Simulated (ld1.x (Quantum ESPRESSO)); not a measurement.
# Cutoff test, Zr (Z = 40), RRKJ

zirconium, norm-conserving RRKJ (Kleinman–Bylander form), made with ld1.x (Quantum ESPRESSO) 7.5 (PBE, scalar-relativistic). Core [Kr], reference 4d2 5s2 5p0. Waves: 5p (bound, empty): rc 3.30 bohr; 4d (bound): rc 1.95 bohr; 5s (bound): rc 3.00 bohr. Local part: the s channel. Core correction: Bessel-smoothed model core, default radius (core density twice the valence density).

The pseudo-atom Hamiltonian at the reference potential is diagonalised in spherical Bessel functions j_l(qr) that vanish at 20 bohr, with q² up to the cutoff. All-electron valence levels (Ry): 5p -0.1080, 4d -0.2645, 5s -0.3263.

How do the lowest levels (Ry) of each channel move with the cutoff, and are there ghosts?

| cutoff (Ry) | p #1 | d #1 | s #1 | f #1 | Σ f·Δε (mRy) |
| --- | --- | --- | --- | --- | --- |
| 8 | -0.1080 | -0.0113 | -0.3250 | 0.1011 | 509.1 |
| 12 | -0.1080 | -0.1175 | -0.3262 | 0.1011 | 294.4 |
| 18 | -0.1080 | -0.2337 | -0.3262 | 0.1011 | 61.7 |
| 25 | -0.1080 | -0.2600 | -0.3263 | 0.1011 | 9.0 |
| 35 | -0.1080 | -0.2645 | -0.3263 | 0.1011 | 0.1 |
| 45 | -0.1080 | -0.2645 | -0.3263 | 0.1011 | 0.1 |
| 400 | -0.1080 | -0.2645 | -0.3263 | 0.1011 | 0.0 |

Result: no extra level below or beside the all-electron valence levels (p, d, s, f tested); 10 mRy is reached at 25 Ry and 1 mRy at 35 Ry.

The run behind this took 1.1 s on one thread (processor not recorded).
